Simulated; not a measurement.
`O[SiH2]C(F)Br` + `C[NH][GeH3]` → `C[N]([GeH3])[SiH2]O` + `FCBr`  (ligand exchange at the Si–C bond)

Isolated molecules relaxed with PBE0-D4/def2-TZVP; ΔE leaves out vibrations. CCSD(T)/CBS adds triple-zeta CCSD(T) − MP2 to the extrapolated MP2 energy (def2 sets, frozen cores). For Br, Ge outer-core shells are correlated without core-valence functions, which leaves a few kJ/mol of doubt a bond. Scalar relativity is left out up to krypton. One conformer a species, not always the lowest.

```tsv
level	ΔE (kcal/mol)
MP2/def2-TZVPP	-23.5
MP2/def2-QZVPP	-23.1
```

**Question.** What does CCSD(T)/CBS give? (An estimate is asked.)

**Answer.** Computed: -21.8 kcal/mol. The listed levels differ from it by -1.7, -1.3 kcal/mol.

Largest T1 diagnostic among the species: 0.012.

The D4 term adds −0.9 kcal/mol with B3LYP and −0.6 kcal/mol with PBE0; it sums over pairs of atoms, weighted by their polarisabilities, and B3LYP, whose exchange is more repulsive, gets the larger term. From PBE to PBE0 (25 % exact exchange), in def2-TZVPP and without D4, ΔE moves by −1.2 kcal/mol.

B3LYP here is the variant with VWN-RPA as its local correlation; programs differ in this.

CCSD(T)/CBS has its own doubt, a few kJ/mol and more with outer-core shells, so smaller differences from it don't rank the levels.

Wall-clock times of runs on species here (5 to 14 atoms): PBE0-D4/def2-TZVPP single point (4 runs), 0.85 to 6 s each on 2 to 4 threads, plus one NVIDIA H100 GPU for one of the runs; PBE0-D4/def2-TZVP vibrational analysis (2 runs), 14 s to 2.8 min each on 2 threads. They ran on AMD EPYC 7R13 or Arm Neoverse V1 (where recorded). Some hosts and some GPUs were shared, so the times are rough. The program was a development build.
